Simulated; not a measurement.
Calculated with an electronic-structure code (gas phase, PBE0-D4/def2-TZVP geometries, no zero-point term in ΔE). CCSD(T)/CBS adds triple-zeta CCSD(T) − MP2 to the extrapolated MP2 energy (def2 sets, frozen cores). This one scheme is used for every species. DFT in def2-TZVPP. B3LYP here is the variant with VWN-RPA as its local correlation; programs differ in this. Each species was taken in one conformer, which may not be the lowest.

Reaction (formal hydrolysis of the Si–F bond): `F[SiH]1C[SiH2]O1` + H₂O → `O[SiH]1C[SiH2]O1` + H–F

`F[SiH]1C[SiH2]O1`:

```xyz
10

F     2.261    0.705    0.826
Si    1.174   -0.357    0.355
C     0.035    0.272   -0.991
Si   -1.253    0.113    0.377
O    -0.077   -0.459    1.436
H     1.887   -1.638    0.180
H     0.245    1.281   -1.349
H    -0.101   -0.395   -1.843
H    -2.312   -0.900    0.147
H    -1.859    1.378    0.861
```

H₂O:

```xyz
3

O     0.170    0.228   -0.265
H     0.300    0.242    0.685
H    -0.470   -0.470   -0.420
```

`O[SiH]1C[SiH2]O1`:

```xyz
11

O     1.556   -1.015    1.482
Si    0.744    0.232    0.811
C     0.373    0.167   -1.039
Si   -1.407    0.187   -0.436
O    -0.890    0.226    1.159
H     1.206   -1.901    1.378
H     1.432    1.439    1.314
H     0.701   -0.736   -1.556
H     0.694    1.040   -1.608
H    -2.199    1.392   -0.787
H    -2.211   -1.031   -0.717
```

H–F:

Z-matrix (Å, degrees):
```
F
H 1 0.920
```

Problem. Is it downhill or uphill in electronic energy at CCSD(T)/CBS, and by how much? (Best estimate.)

Solution. Computed: Uphill: ΔE = +41.8 kJ/mol.

Problem. What do these levels give: PBE0-D4, PBE, B3LYP, CCSD/def2-TZVPP, SCS-MP2/def2-QZVPP, MP2/CBS(def2)? (An estimate is asked.)

Solution. The calculation gave: PBE0-D4 39.6, PBE 42.3, B3LYP 46.0, CCSD/def2-TZVPP 41.7, SCS-MP2/def2-QZVPP 42.4, MP2/CBS(def2) 40.0 kJ/mol.

Largest T1 diagnostic among the species: 0.012.

In def2-TZVPP, CCSD(T) changes the Hartree–Fock value by −8.0 kJ/mol (the triples alone add −1.4 kJ/mol) and MP2 changes it by −9.7 kJ/mol. The D4 term adds −3.6 kJ/mol with B3LYP and −2.0 kJ/mol with PBE0; it sums over pairs of atoms, weighted by their polarisabilities, and B3LYP, whose exchange is more repulsive, gets the larger term.

Wall-clock times of runs on species here (2 to 11 atoms): PBE0-D4/def2-TZVP vibrational analysis (2 runs), 0.8 to 1.2 s each on 2 threads; CCSD(T)/def2-QZVPP single point (2 runs), 0.75 to 1.4 s each on 2 threads; PBE0-D4/def2-TZVPP single point (4 runs), 0.15 to 2.5 s each on 2 to 4 threads; PBE0-D4/def2-TZVP relaxation (4 runs), 0.76 to 23 s each on 2 to 4 threads; MP2/def2-QZVPP single point (2 runs), 14 to 18 s each on 4 threads; CCSD(T)/def2-TZVPP single point (4 runs), 0.25 s to 2 min each on 2 to 4 threads. The processor was Arm Neoverse V2 (where recorded). Some hosts were shared, and the program was a development build.
